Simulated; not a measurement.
Results of a calculation; reference values are marked as such.
Species: Pu XXV. Configuration: [Xe] 4f14 5d2.

Code: a radial shooting solver on a logarithmic mesh with Libxc functionals. Model: scalar-relativistic Kohn-Sham, r2SCAN, spin-unpolarised, spherical densities, finite nucleus; meta-GGA in the generalised Kohn-Sham scheme; Fermi nuclear charge, rms radius 5.8948 fm.

Energy parts (eV):
part                       energy
total                  -798270.72
kinetic                 947172.77
electron-nucleus      -1986218.12
Hartree                 253500.10
exchange-correlation    -12725.47

Orbitals (lengths in bohr, moments of r in powers of bohr; r(max) is where P^2 peaks):
\begin{tabular}{lrrrrrr}
orbital & occ. & eigenvalue (eV) & <r> & r(max) & <1/r> & <r^2> \\ \hline
1s & 2 & -122909.4 & 0.01322 & 0.007815 & 127.4 & 0.0002464 \\
2s & 2 & -23692.97 & 0.05547 & 0.04671 & 30.08 & 0.003668 \\
2p & 6 & -19648.68 & 0.05199 & 0.04015 & 24.83 & 0.003316 \\
3s & 2 & -6474.343 & 0.1430 & 0.1323 & 11.09 & 0.02344 \\
3p & 6 & -5352.950 & 0.1477 & 0.1355 & 9.615 & 0.02533 \\
3d & 10 & -4408.622 & 0.1345 & 0.1110 & 8.889 & 0.02115 \\
4s & 2 & -2099.691 & 0.3081 & 0.2938 & 4.856 & 0.1070 \\
4p & 6 & -1730.531 & 0.3318 & 0.3145 & 4.264 & 0.1249 \\
4d & 10 & -1368.185 & 0.3428 & 0.3169 & 3.860 & 0.1349 \\
4f & 14 & -990.1689 & 0.3342 & 0.2736 & 3.532 & 0.1297 \\
5s & 2 & -877.5046 & 0.6125 & 0.5956 & 2.309 & 0.4177 \\
5p & 6 & -751.1330 & 0.6703 & 0.6525 & 2.050 & 0.5012 \\
5d & 2 & -615.5682 & 0.7316 & 0.7089 & 1.829 & 0.6007 \\
5f & 0 & -476.8492 & 0.8081 & 0.7724 & 1.597 & 0.7404 \\
6s & 0 & -473.9437 & 1.058 & 1.076 & 1.327 & 1.245 \\
6p & 0 & -419.1473 & 1.159 & 1.184 & 1.191 & 1.493 \\
\end{tabular}

The highest occupied level is 5d at -615.57 eV. Summed over all electrons, <r^2> = 9.611 bohr^2, which gives a Langevin (diamagnetic) susceptibility term of -7.61 x 10^-6 cm^3/mol. The density falls to 0.001 e/bohr^3 at r = 1.60 bohr.

Timing: the calculation behind this took 5.6 s of wall time on one thread of Arm Neoverse N1. The host was shared with other jobs.
